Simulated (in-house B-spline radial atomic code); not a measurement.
Whole-atom quantities along the 87-electron series, configuration [Xe] 4f14 5d10 5f7 6s2. Computed with a radial B-spline atomic code at the basis-set limit: non-relativistic Hartree-Fock, average of the configuration, point nuclei.

For ions that NIST doesn't list, the configuration is carried over from the isoelectronic series.

This level leaves out relativity, spin-orbit splitting included, which matters for heavy ions.

```csv
ion,Z,E/Z² (Eh),Σ<r²> (bohr²),n(0)/Z³ (bohr⁻³),Lamb diamagnetic shielding (ppm),repulsion over attraction
Rg24+,111,-3.2352,14.613,0.72655,14807.9,0.13908
Cn25+,112,-3.2445,14.099,0.72677,14969.4,0.13821
Fl27+,114,-3.2628,13.157,0.72721,15292.4,0.13649
Mc28+,115,-3.2718,12.724,0.72743,15453.8,0.13564
Lv29+,116,?,?,?,?,?
Ts30+,117,?,?,?,?,?
Og31+,118,-3.2981,11.556,0.72806,15937.9,0.13313
```

Problem. Fill in the row of Lv29+.

Solution. E/Z² (Eh): -3.2807; Σ<r²> (bohr²): 12.314; n(0)/Z³ (bohr⁻³): 0.72764; Lamb diamagnetic shielding (ppm): 15615.2; repulsion over attraction: 0.1348.

Problem. Fill in the row of Ts30+.

Solution. E/Z² (Eh): -3.2895; Σ<r²> (bohr²): 11.925; n(0)/Z³ (bohr⁻³): 0.72785; Lamb diamagnetic shielding (ppm): 15776.5; repulsion over attraction: 0.13396.

Problem. With what power of Z does the column «Σ<r²> (bohr²)» change over this range?

Solution. A fit of the logarithm of its size against log Z from Z = 111 to 118 has slope -3.84. Unscreened non-relativistic hydrogenic orbitals would give -2.

Cost: 7 timed runs behind this took 0.07 to 0.13 s of wall time each (median 0.12 s), on one thread (processor not recorded).
